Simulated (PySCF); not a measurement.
Species: C3H9GaSi.
SMILES with atom numbers: `[CH2:1]1[CH2:2][GaH:3][CH2:4][SiH2:5]1` (hydrogens: H6, H7 on C1; H8, H9 on C2; H10 on Ga3; H11, H12 on C4; H13, H14 on Si5)

Jobs on this species (14 atoms, 72 electrons) with PySCF (density fitting). Hardware of each: one thread of an Arm Neoverse V2 (shared host). Times come from a shared host and carry two figures at best. Peak memory is the resident size of the whole Python process, interpreter and libraries included.

| level and settings | work | basis functions | SCF cycles | wall time | peak memory |
| --- | --- | --- | --- | --- | --- |
| LC-wPBE/def2-SVPD | 10 singlets by full TDDFT, 4 Tamm–Dancoff triplets, polarisability, ΔSCF ions | 194 | ? | ? | ? |
| PBE/def2-SVPD | 10 singlets by full TDDFT, 4 Tamm–Dancoff triplets, polarisability, ΔSCF ions | 194 | ? | ? | ? |
| wB97X-D/def2-SVPD | 10 singlets by full TDDFT, 4 Tamm–Dancoff triplets, polarisability, ΔSCF ions | 194 | 11 | 1.9 min | 0.97 GiB |
| B3LYP/def2-SVPD | 10 singlets by full TDDFT, 4 Tamm–Dancoff triplets, polarisability, ΔSCF ions | 194 | 11 | 3.3 min | 0.92 GiB |
| PBE0/def2-SVPD | 10 singlets by full TDDFT, 4 Tamm–Dancoff triplets, polarisability, ΔSCF ions | 194 | 11 | 3.5 min | 0.88 GiB |
| LDA/def2-SVPD | 10 singlets by full TDDFT, 4 Tamm–Dancoff triplets, polarisability, ΔSCF ions | 194 | 13 | 2.4 min | 0.71 GiB |
| PBE0/def2-TZVP | 10 singlets by full TDDFT, 4 Tamm–Dancoff triplets, polarisability | 232 | 11 | 43 s | 0.92 GiB |
| BHandHLYP/def2-SVPD | 10 singlets by full TDDFT, 4 Tamm–Dancoff triplets, polarisability, ΔSCF ions | 194 | 10 | 99 s | 0.87 GiB |
| CAM-B3LYP/def2-SVPD | 10 singlets by full TDDFT, 4 Tamm–Dancoff triplets, polarisability, ΔSCF ions | 194 | 10 | 2.6 min | 1.1 GiB |

Q: Fill in the missing figures.

A: 
- LC-wPBE/def2-SVPD; 10 singlets by full TDDFT, 4 Tamm–Dancoff triplets, polarisability, ΔSCF ions: 2.6 min, 0.95 GiB, 11 SCF cycles
- PBE/def2-SVPD; 10 singlets by full TDDFT, 4 Tamm–Dancoff triplets, polarisability, ΔSCF ions: 4.1 min, 0.76 GiB, 12 SCF cycles

Q: What do all jobs in the table cost together?

A: About 23 min; the longest takes about 18 % of that, and about 5.7 times as long as the shortest.
